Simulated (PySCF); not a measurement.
Results of a calculation; reference values are marked as such.
## C2H8ClGeSi

C2H8ClGeSi is a small molecule (built as: C site whose three back bonds go to CH2SiH3, GeH3, Cl), neutral, doublet. The structure, one conformer, was relaxed in the gas phase by PBE0-D3(BJ)/def2-SVP. No frequency run checks that it is a minimum.

SMILES: [SiH3]C[C](Cl)[GeH3]

```xyz
13

C    -0.861    0.467    0.092
C    -0.469   -0.962    0.097
Si    0.955   -1.338   -1.117
Ge   -0.191    1.851    1.264
Cl   -1.809    0.998   -1.256
H    -0.129   -1.258    1.104
H    -1.322   -1.613   -0.167
H     0.538   -1.031   -2.516
H     1.335   -2.782   -1.023
H     2.135   -0.493   -0.758
H    -1.362    2.717    1.757
H     0.811    2.755    0.520
H     0.511    1.169    2.453
```
(Å; atoms numbered from 1)

EPR values by unrestricted B3LYP, IGLO-III on C Cl Si, def2-TZVP-core on Ge, pcH-1 on H (-core: s and p functions uncontracted, three tight s functions added).

Q: Predict g and the largest hyperfine couplings. Where does the spin sit?

A: g = 2.0011, 2.0057, 2.0088. The spin sits on C1 (84 %, bonded to 1 C + 1 Cl + 1 Ge) by Mulliken populations.
```
atom  isotope  isotropic (MHz)  dipolar, principal values (MHz)
  C1      13C            109.0              -73.4, -72.1, 145.5
 Si3     29Si           -109.9                  -18.0, 8.5, 9.5
  H7       1H             68.5                  -4.7, -3.0, 7.6
 H12       1H             62.9                  -2.4, -2.1, 4.5
 Cl5     35Cl              5.2               -26.6, -17.4, 44.0
 H11       1H             37.4                  -2.8, -2.2, 5.0
```

Q: How do the isotropic couplings move with BHandHLYP?

A: C1 109.0 to 147.2 MHz, Si3 -109.9 to -106.5 MHz, H7 68.5 to 70.4 MHz, H12 62.9 to 60.7 MHz.

Hyperfine couplings lack scalar relativity, which matters from Cu on.

Of two timed runs behind this (inputs of 13 atoms), the shorter needed 3.8 min of wall time and the longer 4 min, on one thread of Arm Neoverse V1. The hosts were shared with other jobs.
